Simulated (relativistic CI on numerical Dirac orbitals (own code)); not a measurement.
**Mt LI: computed level list**

These numbers are calculated, not measured: Dirac-Coulomb-Breit CI, separate exchange-only KLI orbitals for each configuration, QED by a radiative potential, unscaled Slater integrals (own radial code, finite nucleus).

CI space (outside the closed core [Ar] 3d10): 4s2.4p6.4d10.4f13, 4s2.4p6.4d9.4f14, 4s2.4p6.4d10.4f12.5s, 4s2.4p6.4d10.4f11.5s2, 4s2.4p6.4d10.4f12.5p, 4s2.4p5.4d10.4f14, 4s2.4p6.4d10.4f11.5s.5p, 4s2.4p6.4d9.4f13.5s, 4s2.4p6.4d10.4f12.5d, 4s2.4p6.4d9.4f12.5s2, 4s2.4p6.4d10.4f11.5s.5d, 4s2.4p6.4d8.4f14.5s, 4s.4p6.4d10.4f14, 4s2.4p6.4d10.4f12.5f, 4s2.4p6.4d9.4f13.5p, 4s2.4p6.4d8.4f14.5p. Levels of other configurations are missing.

The lowest level is 4s2.4p6.4d10.4f13 2F°_7/2, with 100 % of that term; Hund's rules for 4s2.4p6.4d10.4f13 give 2F° with J = 7/2, in agreement.

```csv
No.,Configuration,Term,J,E (eV),%,Landé g,jj configuration (%)
1,4s2.4p6.4d10.4f13,2F°,7/2,0.000,100,1.134,4f7/2^7 (100)
2,4s2.4p6.4d10.4f13,2F°,5/2,32.568,100,0.847,4f5/2^5 4f7/2^8 (100)
3,4s2.4p6.4d10.4f12.5s,4H,13/2,391.881,93,1.211,4f7/2^6 5s (99)
4,4s2.4p6.4d10.4f12.5s,2H,11/2,394.047,62,1.081,4f7/2^6 5s (99)
5,4s2.4p6.4d10.4f12.5s,4F,9/2,394.295,62,1.234,4f7/2^6 5s (100)
6,4s2.4p6.4d10.4f12.5s,2F,7/2,395.692,41,1.034,4f7/2^6 5s (100)
7,4s2.4p6.4d10.4f12.5s,2D,5/2,402.629,52,1.272,4f7/2^6 5s (99)
8,4s2.4p6.4d10.4f12.5s,2D,3/2,403.098,53,0.875,4f7/2^6 5s (98)
9,4s2.4p6.4d10.4f12.5s,2S,1/2,415.635,43,2.062,4f7/2^6 5s (98)
10,4s2.4p6.4d10.4f12.5s,4H,11/2,424.425,69,1.110,4f5/2^5 4f7/2^7 5s (100)
11,4s2.4p6.4d10.4f12.5s,4H,9/2,424.449,73,0.963,4f5/2^5 4f7/2^7 5s (100)
12,4s2.4p6.4d10.4f12.5s,4F,7/2,426.617,63,1.069,4f5/2^5 4f7/2^7 5s (100)
13,4s2.4p6.4d10.4f12.5s,2G,9/2,427.279,38,1.112,4f5/2^5 4f7/2^7 5s (100)
14,4s2.4p6.4d10.4f12.5s,4F,5/2,428.068,65,0.971,4f5/2^5 4f7/2^7 5s (100)
15,4s2.4p6.4d10.4f12.5s,2F,7/2,428.442,55,1.060,4f5/2^5 4f7/2^7 5s (100)
16,4s2.4p6.4d10.4f12.5s,4P,5/2,434.646,55,1.290,4f5/2^5 4f7/2^7 5s (98)
17,4s2.4p6.4d10.4f12.5s,4F,3/2,435.128,37,1.072,4f5/2^5 4f7/2^7 5s (96)
18,4s2.4p6.4d10.4f12.5s,2I,13/2,436.289,93,1.079,4f5/2^5 4f7/2^7 5s (99)
19,4s2.4p6.4d10.4f12.5s,2I,11/2,436.467,92,0.928,4f5/2^5 4f7/2^7 5s (99)
20,4s2.4p6.4d10.4f12.5s,4P,3/2,439.229,65,1.564,4f5/2^5 4f7/2^7 5s (99)
21,4s2.4p6.4d10.4f12.5s,2P,1/2,440.724,68,1.290,4f5/2^5 4f7/2^7 5s (100)
22,4s2.4p6.4d10.4f12.5s,4H,7/2,457.754,69,0.736,4f5/2^4 4f7/2^8 5s (99)
23,4s2.4p6.4d10.4f12.5s,2H,9/2,459.163,47,0.978,4f5/2^4 4f7/2^8 5s (100)
24,4s2.4p6.4d10.4f12.5s,2D,3/2,465.033,44,0.719,4f5/2^4 4f7/2^8 5s (97)
25,4s2.4p6.4d10.4f12.5s,2D,5/2,465.456,43,1.118,4f5/2^4 4f7/2^8 5s (99)
26,4s2.4p6.4d10.4f12.5s,2S,1/2,481.630,56,1.961,4f5/2^4 4f7/2^8 5s (98)
27,4s2.4p6.4d10.4f12.5p,4G°,11/2,499.326,56,1.185,4f7/2^6 5p1/2 (99)
28,4s2.4p6.4d9.4f14,2D,5/2,500.576,100,1.190,4d5/2^5 (100)
29,4s2.4p6.4d10.4f12.5p,2I°,13/2,500.805,43,1.107,4f7/2^6 5p1/2 (99)
30,4s2.4p6.4d10.4f12.5p,2F°,7/2,501.581,32,1.187,4f7/2^6 5p1/2 (100)
31,4s2.4p6.4d10.4f12.5p,2G°,9/2,502.613,36,1.082,4f7/2^6 5p1/2 (100)
32,4s2.4p6.4d10.4f12.5p,2D°,3/2,509.714,36,1.156,4f7/2^6 5p1/2 (99)
33,4s2.4p6.4d10.4f12.5p,2F°,5/2,510.293,45,0.996,4f7/2^6 5p1/2 (99)
34,4s2.4p6.4d10.4f12.5p,2P°,1/2,522.889,56,0.662,4f7/2^6 5p1/2 (98)
35,4s2.4p6.4d10.4f12.5p,4I°,11/2,531.901,52,0.989,4f5/2^5 4f7/2^7 5p1/2 (100)
36,4s2.4p6.4d10.4f12.5p,4H°,9/2,532.040,32,1.042,4f5/2^5 4f7/2^7 5p1/2 (100)
37,4s2.4p6.4d10.4f12.5p,4G°,7/2,534.039,29,1.030,4f5/2^5 4f7/2^7 5p1/2 (100)
38,4s2.4p6.4d10.4f12.5p,2H°,9/2,535.094,35,1.007,4f5/2^5 4f7/2^7 5p1/2 (100)
39,4s2.4p6.4d10.4f12.5p,4F°,5/2,535.175,39,1.116,4f5/2^5 4f7/2^7 5p1/2 (100)
40,4s2.4p6.4d10.4f12.5p,2F°,7/2,536.428,32,1.059,4f5/2^5 4f7/2^7 5p1/2 (100)
41,4s2.4p6.4d10.4f12.5p,4P°,3/2,541.773,25,1.206,4f5/2^5 4f7/2^7 5p1/2 (97)
42,4s2.4p6.4d10.4f12.5p,2D°,5/2,542.929,28,1.067,4f5/2^5 4f7/2^7 5p1/2 (97)
43,4s2.4p6.4d10.4f12.5p,2K°,13/2,543.646,67,0.975,4f5/2^5 4f7/2^7 5p1/2 (99)
44,4s2.4p6.4d10.4f12.5p,2H°,11/2,544.392,60,1.034,4f5/2^5 4f7/2^7 5p1/2 (99)
45,4s2.4p6.4d10.4f12.5p,4P°,1/2,545.874,52,1.782,4f5/2^5 4f7/2^7 5p1/2 (100)
```

Energies count from the lowest computed level; ° marks odd parity. Filled j subshells are mostly left out of the jj labels.

The mean weight of the leading LS term, summed over parents, in these 45 levels is 55 %, and that of the leading jj configuration (from the same eigenvectors) 99 %, so jj coupling describes them better and the LS labels are nominal.

At this charge energies of transitions that change n are usually good to better than 1 %, and those within a shell (Δn = 0) to a few per cent.

LS names give the leading component of a level, which can be under half, so a name can repeat, a term be missing and a line seem to break the LS rules.

Cost: the run behind this took 2 s on one thread (processor not recorded).
